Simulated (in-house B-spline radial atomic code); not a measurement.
Removal energies of one electron outside the [Kr] 4d10 4f14 core along the 61-electron series, with the parts due to correlation (partial-wave tail included) and to Breit and QED terms, both contained in the total; recoil is left out. Computed with an all-electron radial atomic-structure program (B-spline basis): frozen-core Dirac-Hartree-Fock with a screened correlation potential.

For ions that NIST doesn't list, the configuration is carried over from the isoelectronic series.

```tsv
ion	Z	removal energy of 5s1/2 (eV)	correlation part of 5s1/2 (eV)	Breit and QED part of 5s1/2 (eV)	removal energy of 5p1/2 (eV)	correlation part of 5p1/2 (eV)	Breit and QED part of 5p1/2 (eV)
Fl53+	114	2762.07	3.7199	-6.5116	2643.93	3.8857	-6.5129
Mc54+	115	?	?	?	?	?	?
Lv55+	116	2961.9	3.7709	-7.1443	2839.51	3.962	-7.2511
Ts56+	117	?	?	?	?	?	?
Og57+	118	3171.38	3.8214	-7.8157	3045.07	4.0394	-8.0596
```

**Question.** Fill in the row of Mc54+.

**Answer.** removal energy of 5s1/2 (eV): 2860.83; correlation part of 5s1/2 (eV): 3.7452; Breit and QED part of 5s1/2 (eV): -6.8238; removal energy of 5p1/2 (eV): 2740.52; correlation part of 5p1/2 (eV): 3.9235; Breit and QED part of 5p1/2 (eV): -6.8737.

**Question.** Fill in the row of Ts56+.

**Answer.** removal energy of 5s1/2 (eV): 3065.41; correlation part of 5s1/2 (eV): 3.7968; Breit and QED part of 5s1/2 (eV): -7.4752; removal energy of 5p1/2 (eV): 2941; correlation part of 5p1/2 (eV): 4.0008; Breit and QED part of 5p1/2 (eV): -7.6462.

Run times: 5 timed runs behind this took 1.9 to 3.7 min of wall time each (median 3.3 min), on one thread (processor not recorded).
